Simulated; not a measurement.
Input (RI-MP2/cc-pV(T+d)Z):
A basis named .json is the Basis Set Exchange file of that set.

Input:
```yaml
crystal:
  periodic: [false, false, false]
  atoms:
    - {symbol: C, position_ang: [-0.58948698, 0.07484221, -0.49893396]}
    - {symbol: C, position_ang: [0.83140566, -0.16547035, -0.19588443]}
    - {symbol: Cl, position_ang: [1.03358835, -1.27116161, 1.24227772]}
    - {symbol: Cl, position_ang: [1.72363634, 1.35556209, 0.07352472]}
    - {symbol: Cl, position_ang: [-1.36654689, -1.03321451, -1.54127038]}
    - {symbol: Cl, position_ang: [-1.55295915, 1.02081697, 0.53079250]}
    - {symbol: H, position_ang: [1.30727087, -0.68028146, -1.02160706]}
basis:
  gaussian:
    orbitals: cc-pV_T+d_Z.json
    fitting: {mean_field: def2-universal-jkfit, correlation: cc-pVTZ-RIFIT.json}
magnetization: {spin_polarized: true, initial_magnetization: 1}
correlation: {method: mp2, electrons: outside_noble_gas}
```

Output:

```
Functional definition: HF
integrals: 0.34 GiB planned
680 factors; integrals over basis functions are off by at most 1.4e0 eV
680 factors; integrals over basis functions are off by at most 7.9e-1 eV
mean field: 1.30 GiB planned
mean field evaluation 1: about -52089.5991 eV, gradient 1.9e1 eV
mean field evaluation 2: about -52091.4528 eV, gradient 1.3e1 eV
mean field evaluation 4: about -52092.4545 eV, gradient 1.3e0 eV
mean field evaluation 8: about -52092.4919 eV, gradient 7.5e-4 eV
mean field -52092.49192269 eV, -1914.3637685996 hartree, gradient 1.7e-6 eV, S^2 0.773487; 0 other end points of the search recorded, 0 dependent functions left out
22 core orbitals not correlated
reference -52092.49192269 eV, -1914.3637685996 hartree; 19, 18 occupied and 189, 190 virtual orbitals, 680 factors
second order -28.84958119 eV of doubles, -0.00000000 eV of singles
Total energy: -52121.34150388 eV, -1915.4239711534 hartree
```

It need not be the lowest isomer of its formula.
